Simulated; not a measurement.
The numbers below are computed, except where a source is named.
All-electron atom: Mn14+ in [He] 2s1.5 2p6 3s1.5 (fractional occupations, a model configuration).

Level of theory: scalar-relativistic Kohn-Sham, exchange-only B88, spin-polarised, spherical densities, finite nucleus; open shells are filled with parallel spins first; Fermi nuclear charge, rms radius 3.7057 fm (a radial shooting solver on a logarithmic mesh with Libxc functionals).

Energy parts (eV):
| part | energy |
|---|---|
| total | -28738.168 |
| kinetic | 29100.118 |
| electron-nucleus | -63213.015 |
| Hartree | 6426.736 |
| exchange | -1052.006 |

Orbitals (lengths in bohr, moments of r in powers of bohr; r(90%) holds 90 % of the orbital's charge):
orbital  occ.  eigenvalue (eV)  r(90%)  <1/r>
1s up       1        -6901.935   0.109  24.95
1s down     1        -6899.479   0.109  24.94
2s up       1        -1178.303   0.423  5.408
2s down   0.5        -1174.144   0.424  5.406
2p up       3        -1070.267   0.393  5.304
2p down     3        -1066.571   0.393  5.306
3s up       1        -427.0723    1.02  2.065
3s down   0.5        -423.3084    1.02  2.061

The highest occupied level is 3s down at -423.31 eV. The electron density at the nucleus is 1.306e+04 e/bohr^3 (large components only). Spin moment in Bohr magnetons: 1. The density falls to 0.001 e/bohr^3 at r = 1.54 bohr. The spin density at the nucleus is 352.4 e/bohr^3 (1s 2.8, 2s 286.9, 3s 62.7).

Cost: the calculation behind this needed 0.17 s of wall time on one thread (processor not recorded).
